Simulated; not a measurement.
Relaxation of SnBr3 (intended: SMILES [Br][Sn]([Br])[Br]; every atom displaced at random, sigma 0.20 A). Method: PBE0/def2-TZVP with def2 ECPs, unrestricted.

Input:
```yaml
crystal:
  periodic: [false, false, false]
  atoms:
    - { symbol: Sn, position_ang: [0.1007, 0.3622, 0.2819] }
    - { symbol: Br, position_ang: [-1.8977, -1.6281, -0.3766] }
    - { symbol: Br, position_ang: [-0.2742, 1.8205, -1.4355] }
    - { symbol: Br, position_ang: [2.0712, -0.5546, 1.5303] }
basis:
  gaussian: { orbitals: def2-TZVP }
hamiltonian:
  xc: pbe0
magnetization:
  spin_polarized: true
  initial_magnetization: 1
relax:
  f_tol: 0.004
  max_steps: 150
  escape_saddle: false
```

Output:

```
[...]
integrals: 0.24 GiB planned
1550 factors; integrals over basis functions are off by at most 2.4e-4 eV
mean field: 2.89 GiB planned
mean field evaluation 1: about -215947.4749 eV, gradient 1.4e1 eV
mean field evaluation 2: about -215943.6910 eV, gradient 2.8e1 eV
mean field evaluation 4: about -215948.8519 eV, gradient 2.1e0 eV
mean field evaluation 8: about -215948.9373 eV, gradient 1.8e-1 eV
mean field evaluation 16: about -215948.9378 eV, gradient 9.6e-4 eV
mean field -215948.93778557 eV, -7935.9770881725 hartree, gradient 9.9e-6 eV, S^2 0.758112; 0 other end points of the search recorded, 0 dependent functions left out
the calculation of the forces begins
reference -215948.93781517 eV, -7935.9770892600 hartree; 64, 63 occupied and 130, 131 virtual orbitals, 1550 factors
relax step   1: F+E_penalty+E_count = -215948.93778557 eV  Δ(F+E_penalty+E_count) = +0.000e0 eV  max|allowed force component| = 3.293e0 eV/Å  Δτ_max = 0.0000 Å  (37 SCF iters, accepted)
these checks for a lower state are left out or cut short: starts, cluster_reference, orbital_swaps, neighbouring_geometries, increment
integrals: 0.24 GiB planned
1550 factors; integrals over basis functions are off by at most 5.3e-4 eV
mean field: 2.89 GiB planned
mean field -215949.73417621 eV, -7936.0063549887 hartree, gradient 2.9e-5 eV, S^2 0.757275; 0 other end points of the search recorded, 0 dependent functions left out
the calculation of the forces begins
reference -215949.73420588 eV, -7936.0063560790 hartree; 64, 63 occupied and 130, 131 virtual orbitals, 1550 factors
relax step   2: F+E_penalty+E_count = -215949.73417621 eV  Δ(F+E_penalty+E_count) = -7.964e-1 eV  max|allowed force component| = 1.127e0 eV/Å  Δτ_max = 0.1947 Å  (42 SCF iters, accepted)
these checks for a lower state are left out or cut short: starts, cluster_reference, orbital_swaps, neighbouring_geometries, increment
integrals: 0.24 GiB planned
1550 factors; integrals over basis functions are off by at most 6.1e-4 eV
mean field: 2.90 GiB planned
mean field evaluation 32: about -215949.6816 eV, gradient 1.1e1 eV
mean field -215949.97585565 eV, -7936.0152365444 hartree, gradient 2.4e-5 eV, S^2 0.755860; 0 other end points of the search recorded, 0 dependent functions left out
the calculation of the forces begins
reference -215949.97588496 eV, -7936.0152376213 hartree; 64, 63 occupied and 130, 131 virtual orbitals, 1550 factors
relax step   3: F+E_penalty+E_count = -215949.97585565 eV  Δ(F+E_penalty+E_count) = -2.417e-1 eV  max|allowed force component| = 5.616e-1 eV/Å  Δτ_max = 0.1999 Å  (40 SCF iters, accepted)
these checks for a lower state are left out or cut short: starts, cluster_reference, orbital_swaps, neighbouring_geometries, increment
integrals: 0.24 GiB planned
1550 factors; integrals over basis functions are off by at most 5.3e-4 eV
mean field: 2.84 GiB planned
mean field -215950.03790998 eV, -7936.0175169989 hartree, gradient 3.6e-5 eV, S^2 0.754309; 0 other end points of the search recorded, 0 dependent functions left out
the calculation of the forces begins
reference -215950.03793898 eV, -7936.0175180646 hartree; 64, 63 occupied and 130, 131 virtual orbitals, 1550 factors
relax step   4: F+E_penalty+E_count = -215950.03790998 eV  Δ(F+E_penalty+E_count) = -6.205e-2 eV  max|allowed force component| = 5.726e-1 eV/Å  Δτ_max = 0.2000 Å  (35 SCF iters, accepted)
these checks for a lower state are left out or cut short: starts, cluster_reference, orbital_swaps, neighbouring_geometries, increment
integrals: 0.24 GiB planned
1550 factors; integrals over basis functions are off by at most 5.2e-4 eV
mean field: 2.90 GiB planned
mean field -215950.08280139 eV, -7936.0191667278 hartree, gradient 2.4e-5 eV, S^2 0.754874; 0 other end points of the search recorded, 0 dependent functions left out
the calculation of the forces begins
reference -215950.08283067 eV, -7936.0191678036 hartree; 64, 63 occupied and 130, 131 virtual orbitals, 1550 factors
relax step   5: F+E_penalty+E_count = -215950.08280139 eV  Δ(F+E_penalty+E_count) = -4.489e-2 eV  max|allowed force component| = 1.068e-1 eV/Å  Δτ_max = 0.1034 Å  (35 SCF iters, accepted)
these checks for a lower state are left out or cut short: starts, cluster_reference, orbital_swaps, neighbouring_geometries, increment
integrals: 0.24 GiB planned
1550 factors; integrals over basis functions are off by at most 5.3e-4 eV
mean field: 2.90 GiB planned
mean field -215950.08593156 eV, -7936.0192817592 hartree, gradient 1.8e-5 eV, S^2 0.754969; 0 other end points of the search recorded, 0 dependent functions left out
the calculation of the forces begins
reference -215950.08596078 eV, -7936.0192828331 hartree; 64, 63 occupied and 130, 131 virtual orbitals, 1550 factors
relax step   6: F+E_penalty+E_count = -215950.08593156 eV  Δ(F+E_penalty+E_count) = -3.130e-3 eV  max|allowed force component| = 3.011e-2 eV/Å  Δτ_max = 0.0384 Å  (37 SCF iters, accepted)
these checks for a lower state are left out or cut short: starts, cluster_reference, orbital_swaps, neighbouring_geometries, increment
integrals: 0.24 GiB planned
1550 factors; integrals over basis functions are off by at most 5.3e-4 eV
mean field: 2.90 GiB planned
mean field evaluation 64: about -215950.0861 eV, gradient 3.8e-4 eV
mean field -215950.08609375 eV, -7936.0192877197 hartree, gradient 2.0e-5 eV, S^2 0.754961; 0 other end points of the search recorded, 0 dependent functions left out
the calculation of the forces begins
reference -215950.08612299 eV, -7936.0192887942 hartree; 64, 63 occupied and 130, 131 virtual orbitals, 1550 factors
relax step   7: F+E_penalty+E_count = -215950.08609375 eV  Δ(F+E_penalty+E_count) = -1.622e-4 eV  max|allowed force component| = 2.030e-3 eV/Å  Δτ_max = 0.0077 Å  (38 SCF iters, accepted)
integrals: 0.24 GiB planned
1550 factors; integrals over basis functions are off by at most 5.3e-4 eV
mean field: 2.90 GiB planned
mean field -215950.08609375 eV, -7936.0192877197 hartree, gradient 2.0e-5 eV, S^2 0.754961; 1 other end points of the search recorded, 0 dependent functions left out
the calculation of the forces begins
reference -215950.08612299 eV, -7936.0192887942 hartree; 64, 63 occupied and 130, 131 virtual orbitals, 1550 factors
Total energy: -215950.08612299 eV, -7936.0192887942 hartree
Atom 0 at    -0.295071     0.310417     0.489689 Å, force     0.000992    -0.000407     0.002030 eV/Å
Atom 1 at    -1.658783    -1.641520    -0.247129 Å, force    -0.000321    -0.000426    -0.000496 eV/Å
Atom 2 at     0.008840     1.844491    -1.451109 Å, force     0.000228     0.000377    -0.000985 eV/Å
Atom 3 at     1.945014    -0.513388     1.208649 Å, force    -0.000899     0.000456    -0.000549 eV/Å
Dipole moment:    -0.153014     0.160927     0.253547 e Å
```

Vibrations at the relaxed geometry, end of the output:

```
integrals: 0.24 GiB planned
1553 factors; integrals over basis functions are off by at most 1.3e-4 eV
mean field: 2.90 GiB planned
mean field evaluation 160: about -215950.0861 eV, gradient 5.7e-5 eV
mean field -215950.08608479 eV, -7936.0192873905 hartree, gradient 2.0e-6 eV, S^2 0.754957; 0 other end points of the search recorded, 0 dependent functions left out
the calculation of the forces begins
reference -215950.08611390 eV, -7936.0192884601 hartree; 64, 63 occupied and 130, 131 virtual orbitals, 1553 factors
Total energy: -215950.08611624 eV, -7936.0192885461 hartree
Atom 0 at    -0.295071     0.310417     0.489689 Å, force     0.001008    -0.000504     0.002151 eV/Å
Atom 1 at    -1.658783    -1.641520    -0.247129 Å, force    -0.000345    -0.000378    -0.000542 eV/Å
Atom 2 at     0.008840     1.844492    -1.451109 Å, force     0.000216     0.000394    -0.001069 eV/Å
Atom 3 at     1.945014    -0.513387     1.208649 Å, force    -0.000878     0.000488    -0.000540 eV/Å
Dipole moment:    -0.153013     0.160924     0.253550 e Å
Vibrations: 61.79 61.83 82.49 219.65 256.19 256.28 cm⁻¹, zero-point energy 0.058163 eV
```

Outcome: the intended bonds are there; minimum. Spin–orbit coupling is left out, which matters for heavy atoms. <S²> = 0.75. Bonds are judged by distance (1.2 times the sum of covalent radii, 1.32 for bridging hydrogen, 1.5 where pieces are held stiffly; atoms across a flat four-ring of two O, N, S or halogen bridges, and doubly bridged s-block atoms, are not joined).
